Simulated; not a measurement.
Results of a calculation; reference values are marked as such.
All-electron atom: the zirconium ion Zr9+ in [Ar] 3d10 4s2 4p1. Level of theory: scalar-relativistic Kohn-Sham, r2SCAN, spin-unpolarised, spherical densities, finite nucleus; meta-GGA in the generalised Kohn-Sham scheme; Fermi nuclear charge, rms radius 4.2694 fm (a radial shooting solver on a logarithmic mesh with Libxc functionals).

Normalised radial functions P(r) = r R(r), r in bohr:

```
   r/bohr * 5s (the largest magnitude, 0.817, reaches the edge; | marks zero)
  0.00144                             |*
 0.002165                             |*
 0.003256                             | *
 0.004897                             |  *
 0.007364                             |  *
  0.01107                             |   *
  0.01665                             |    *
  0.02504                             |   *
  0.03766                             | *
  0.05664                           * |
  0.08517                      *      |
   0.1271                      *      |
   0.1911                             *
   0.2873                             |          *
   0.4321                             |       *
   0.6498                  *          |
   0.9771              *              |
    1.469                             |            *
     2.21                             |                          *
    3.323                             |          *
    4.997                             |*
```

5s (empty): eigenvalue -87.252 eV, 4 radial nodes at r = 0.0470, 0.188, 0.517, 1.25 bohr, <r> = 2.11 bohr, 90 % of the charge inside 2.98 bohr.

Cost: the run behind this took 0.13 s of wall time on one thread (processor not recorded).
